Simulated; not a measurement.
Species: Li2Cl2, charge 0, multiplicity 1. 
Structure (B3LYP-D3(BJ)/def2-TZVP minimum search):
```
Li
Cl 1 2.1942
Li 2 2.1942 1 71.55
Cl 3 2.1942 2 108.45 1 0.00
```
Charge 0, spin multiplicity 1.

Basis-set convergence of Hartree-Fock and CCSD(T) correlation energies (hartree) with the program. Correlated levels leave the core frozen unless marked. No spin-orbit coupling. Non-relativistic.

```json
[
 {"basis": "def2-SVPD", "functions": "78", "E(HF)": "-933.85975", "E(corr, CCSD(T))": "-0.34243", "rough core time": "under 20 s"},
 {"basis": "def2-TZVPPD", "functions": "146", "E(HF)": "-934.16158", "E(corr, CCSD(T))": "-0.45852", "rough core time": "under 20 s"},
 {"basis": "def2-QZVPPD", "functions": "228", "E(HF)": "-934.18816", "E(corr, CCSD(T))": "-0.50276", "rough core time": "30 s"}
]
```

Extrapolating the two largest sets (X = 3 and 4) as X^-3: E(corr) = (64·(-0.50276) - 27·(-0.45852))/37 = -0.5350 Eh, an estimate of the basis-set limit. The largest set recovers 94.0 % of it, the smallest 64.0 %.
